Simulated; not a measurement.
Geometry (Å), basis def2-TZVP:
```xyz
3

B      0.30139    -0.53419    -0.14728
F      0.18421     0.17287     1.13181
F     -0.48221     0.34396    -1.02168
```

Output of a run of the program:

```
Functional definition: B3LYP
integrals: 0.01 GiB planned
481 factors; their error is unknown
mean field: 0.19 GiB planned
mean field evaluation 1: about -6112.5640 eV, gradient 3.5e1 eV
mean field evaluation 2: about -6110.3100 eV, gradient 5.7e1 eV
mean field evaluation 4: about -6114.5013 eV, gradient 4.7e-1 eV
mean field evaluation 8: about -6114.5216 eV, gradient 1.6e-1 eV
mean field evaluation 16: about -6114.5216 eV, gradient 1.8e-5 eV
mean field -6114.52159073 eV, -224.7045238879 hartree, gradient 7.5e-6 eV, S^2 0.000000; 0 other end points of the search recorded, 0 dependent functions left out
the calculation of the forces begins
reference -6114.52177969 eV, -224.7045308320 hartree; 12, 12 occupied and 81, 81 virtual orbitals, 481 factors
relax step   1: F+E_penalty+E_count = -6114.55654756 eV  Δ(F+E_penalty+E_count) = +0.000e0 eV  max|allowed force component| = 1.968e0 eV/Å  Δτ_max = 0.0000 Å  (27 SCF iters, accepted)
these checks for a lower state are left out or cut short: starts, cluster_reference, orbital_swaps, neighbouring_geometries, increment
integrals: 0.01 GiB planned
481 factors; their error is unknown
mean field: 0.19 GiB planned
mean field -6114.61195388 eV, -224.7078446724 hartree, gradient 6.0e-6 eV, S^2 0.000000; 0 other end points of the search recorded, 0 dependent functions left out
the calculation of the forces begins
reference -6114.61214389 eV, -224.7078516549 hartree; 12, 12 occupied and 81, 81 virtual orbitals, 481 factors
relax step   2: F+E_penalty+E_count = -6114.64691259 eV  Δ(F+E_penalty+E_count) = -9.037e-2 eV  max|allowed force component| = 1.159e0 eV/Å  Δτ_max = 0.0308 Å  (29 SCF iters, accepted)
these checks for a lower state are left out or cut short: starts, cluster_reference, orbital_swaps, neighbouring_geometries, increment
integrals: 0.01 GiB planned
481 factors; their error is unknown
mean field: 0.19 GiB planned
mean field evaluation 32: about -6114.6584 eV, gradient 2.0e-5 eV
mean field -6114.65843039 eV, -224.7095526525 hartree, gradient 2.0e-5 eV, S^2 0.000000; 0 other end points of the search recorded, 0 dependent functions left out
the calculation of the forces begins
reference -6114.65862245 eV, -224.7095597105 hartree; 12, 12 occupied and 81, 81 virtual orbitals, 481 factors
relax step   3: F+E_penalty+E_count = -6114.69350114 eV  Δ(F+E_penalty+E_count) = -4.659e-2 eV  max|allowed force component| = 5.002e-1 eV/Å  Δτ_max = 0.0429 Å  (28 SCF iters, accepted)
these checks for a lower state are left out or cut short: starts, cluster_reference, orbital_swaps, neighbouring_geometries, increment
integrals: 0.01 GiB planned
481 factors; their error is unknown
mean field: 0.19 GiB planned
mean field -6114.66631592 eV, -224.7098424405 hartree, gradient 7.0e-6 eV, S^2 0.000000; 0 other end points of the search recorded, 0 dependent functions left out
the calculation of the forces begins
reference -6114.66650774 eV, -224.7098494895 hartree; 12, 12 occupied and 81, 81 virtual orbitals, 481 factors
relax step   4: F+E_penalty+E_count = -6114.70134721 eV  Δ(F+E_penalty+E_count) = -7.846e-3 eV  max|allowed force component| = 5.045e-2 eV/Å  Δτ_max = 0.0149 Å  (30 SCF iters, accepted)
these checks for a lower state are left out or cut short: starts, cluster_reference, orbital_swaps, neighbouring_geometries, increment
integrals: 0.01 GiB planned
481 factors; their error is unknown
mean field: 0.19 GiB planned
mean field -6114.66639112 eV, -224.7098452040 hartree, gradient 2.6e-5 eV, S^2 0.000000; 0 other end points of the search recorded, 0 dependent functions left out
the calculation of the forces begins
reference -6114.66658308 eV, -224.7098522582 hartree; 12, 12 occupied and 81, 81 virtual orbitals, 481 factors
relax step   5: F+E_penalty+E_count = -6114.70142001 eV  Δ(F+E_penalty+E_count) = -7.279e-5 eV  max|allowed force component| = 6.072e-3 eV/Å  Δτ_max = 0.0021 Å  (30 SCF iters, accepted)
these checks for a lower state are left out or cut short: starts, cluster_reference, orbital_swaps, neighbouring_geometries, increment
integrals: 0.01 GiB planned
481 factors; their error is unknown
mean field: 0.19 GiB planned
mean field -6114.66639331 eV, -224.7098452843 hartree, gradient 3.8e-5 eV, S^2 0.000000; 0 other end points of the search recorded, 0 dependent functions left out
the calculation of the forces begins
reference -6114.66658523 eV, -224.7098523375 hartree; 12, 12 occupied and 81, 81 virtual orbitals, 481 factors
relax step   6: F+E_penalty+E_count = -6114.70142323 eV  Δ(F+E_penalty+E_count) = -3.229e-6 eV  max|allowed force component| = 1.059e-3 eV/Å  Δτ_max = 0.0004 Å  (19 SCF iters, accepted)
integrals: 0.01 GiB planned
481 factors; their error is unknown
mean field: 0.19 GiB planned
mean field evaluation 64: about -6114.6664 eV, gradient 1.4e-2 eV
mean field -6114.66639331 eV, -224.7098452843 hartree, gradient 3.8e-5 eV, S^2 0.000000; 1 other end points of the search recorded, 0 dependent functions left out
the calculation of the forces begins
reference -6114.66658523 eV, -224.7098523375 hartree; 12, 12 occupied and 81, 81 virtual orbitals, 481 factors
Total energy: -6114.70161516 eV, -224.7111396636 hartree
Atom 0 at     0.272383    -0.483141    -0.134248 Å, force    -0.000569     0.001002     0.000256 eV/Å
Atom 1 at     0.190783     0.149384     1.099651 Å, force     0.000573    -0.000575     0.000803 eV/Å
Atom 2 at    -0.459772     0.316393    -1.002554 Å, force    -0.000003    -0.000427    -0.001059 eV/Å
Dipole moment:    -0.368852     0.649112     0.165714 e Å
```

Task: Write an input that produces this run.

Result: Several could match; the one computed here: 
Input:
```yaml
crystal:
  periodic: [false, false, false]
  atoms:
    - {symbol: B, position_ang: [0.30139196, -0.53419125, -0.14728044]}
    - {symbol: F, position_ang: [0.18421455, 0.17287201, 1.13181179]}
    - {symbol: F, position_ang: [-0.48221290, 0.34395513, -1.02168253]}
basis:
  gaussian:
    orbitals: def2-TZVP
hamiltonian:
  xc: b3lyp
  dispersion: d3bj
total_charge: -1
relax: {f_tol: 0.002, max_steps: 150}
```
